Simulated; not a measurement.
The numbers below are computed, except where a source is named.
Problem. Level of theory: non-relativistic Kohn-Sham, LDA (Slater exchange, Perdew-Wang correlation), spin-polarised, spherical densities, point nucleus; open shells are filled with parallel spins first (spin-orbit coupling, left out, can overturn this in heavy ions) (a radial shooting solver on a logarithmic mesh with Libxc functionals). Response by self-consistent Sternheimer equations with the Hartree and adiabatic LDA kernel. For heavy and open-shell atoms this level of theory can miss by tens of per cent. Rank N, I2+, Tc2+, At+, N3+ (NIST ground configurations) by static dipole polarisability, largest first.

Solution. At+ 25.90, I2+ 14.31, Tc2+ 8.818, N 8.192, N3+ 2.108 bohr^3.

Cost: 5 timed runs behind this took 0.12 to 2 s of wall time each (median 0.8 s), on one thread (processor not recorded).
